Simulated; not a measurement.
Reactions of C2H6B2O (`BBC(C)=O`).

Isolated molecules relaxed with PBE0-D4/def2-TZVP; ΔE leaves out vibrations. CCSD(T)/CBS is the MP2 limit (def2-TZVPP, def2-QZVPP) plus CCSD(T) − MP2 in def2-TZVPP, frozen cores. This one scheme is used for every species, atoms too. No spin–orbit coupling; open shells (•) take unrestricted orbitals. Spin–orbit coupling would lower the free atoms: a little for B, C, O. Elements past krypton have def2 core potentials. For I outer-core shells are correlated without core-valence functions, so the limit isn't a true one: a few kJ/mol of doubt a bond, and 10 to 20 or more in all where bonds break to atoms. One conformer a species, not always the lowest. Close contacts that the SMILES don't draw, and that count in the energies: O···B 1.75 Å in `BC(C)=O`.

Question: Order these by ΔE at CCSD(T)/CBS, lowest first. (Estimate.)
A. `BBC(C)=O` + H₂O → `CC(=O)O` + `BB`
B. `BBC(C)=O` + `C=N` → `BN=C` + `BC(C)=O`
C. `BBC(C)=O` + CH₄ → `CBC(C)=O` + BH₃
D. `BBC(C)=O` → 2 B• + 2 C• + 6 H• + O•
E. `BBC(C)=O` + `CBI` → `BBCBI` + `CC=O`

Answer: B (-120.3 kJ/mol), A (-22.8 kJ/mol), E (-13.9 kJ/mol), C (+3.6 kJ/mol), D (+4231.8 kJ/mol).

Largest T1 diagnostic: 0.019, for `BBC(C)=O`.

Wall times of runs on species here (3 to 12 atoms): PBE0-D4/def2-TZVPP single point (13 runs), 0.2 to 3.9 s each; PBE0-D4/def2-TZVP vibrational analysis (12 runs), 0.8 s to 3.7 min each. They ran on 2 to 4 threads of various Arm Neoverse processors (where recorded). Some hosts were shared, and the program was a development build.
